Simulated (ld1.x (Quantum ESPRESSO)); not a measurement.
# copper PAW: all-electron and pseudo phase curves

- Element: Cu (Z = 29)
- Generator: ld1.x (Quantum ESPRESSO) 7.5
- Type: PAW
- Functional: PBE
- Relativity: scalar-relativistic
- Frozen core: [Ar]
- Valence charge: 11
- Reference configuration: 3d10 4s1 4p0
- Partial waves: 4s (bound): rcut 2.05, rcutus 2.65 bohr; 4s channel at 3.6 Ry: rcut 2.05, rcutus 2.65 bohr; 4p (bound, empty): rcut 3.05, rcutus 3.60 bohr; 4p channel at 3.6 Ry: rcut 3.05, rcutus 3.60 bohr; 3d (bound): rcut 1.05, rcutus 1.30 bohr; 3d channel at 1.35 Ry: rcut 1.05, rcutus 1.30 bohr
- Local potential: all-electron potential smoothed inside 2.50 bohr (lloc = -2)
- Core correction: Bessel-smoothed model core inside 0.85 bohr
- Augmentation charge: BESSEL, radius 1.15 bohr

The phase is arctan(r·u′/u) with u = r·R(r), unwrapped; energies in Ry, scanned from -2 to 5 Ry. A pole is an energy at which the radial function vanishes at the test radius. The pseudo phase is shifted by a multiple of π to meet the all-electron one at the reference energy, and phase errors are pseudo minus all-electron; the curves can meet again beyond the range given. Levels narrower than the energy grid can be missing from the lists of poles.

```json
{"channel": "s", "radius (bohr)": "3.91", "reference energy (Ry)": "-0.34", "poles, all-electron": "-0.05, 2.83", "poles, pseudo": "-0.05, 2.82", "unbroken range about the reference energy with phases within 0.05 rad": "below 4.8", "phase error 1 Ry above the reference energy (rad)": "-0.002"}
{"channel": "p", "radius (bohr)": "3.91", "reference energy (Ry)": "-0.05", "poles, all-electron": "0.55, 3.53", "poles, pseudo": "0.54, 3.53", "unbroken range about the reference energy with phases within 0.05 rad": "below 1.4", "phase error 1 Ry above the reference energy (rad)": "-0.011"}
{"channel": "d", "radius (bohr)": "3.91", "reference energy (Ry)": "-0.37", "poles, all-electron": "-0.36, 1.65, 4.84", "poles, pseudo": "-0.36, 1.65, 4.91", "unbroken range about the reference energy with phases within 0.05 rad": "below 3.0", "phase error 1 Ry above the reference energy (rad)": "+0.001"}
```

Phases in the d channel:

```
E (Ry)  all-electron  pseudo
 -2.00         1.397   1.397
 -1.52         1.375   1.375
 -1.04         1.339   1.339
 -0.56         1.259   1.259
 -0.08        -1.937  -1.936
  0.40        -2.402  -2.402
  0.88        -4.206  -4.205
  1.36        -4.622  -4.622
  1.84        -4.761  -4.760
  2.32        -4.888  -4.887
  2.80        -5.243  -5.233
  3.28        -7.268  -7.240
  3.76        -7.682  -7.674
  4.24        -7.786  -7.780
  4.72        -7.842  -7.836
```

Cost: the calculation behind this took 1.5 s (wall time) on one thread (processor not recorded).
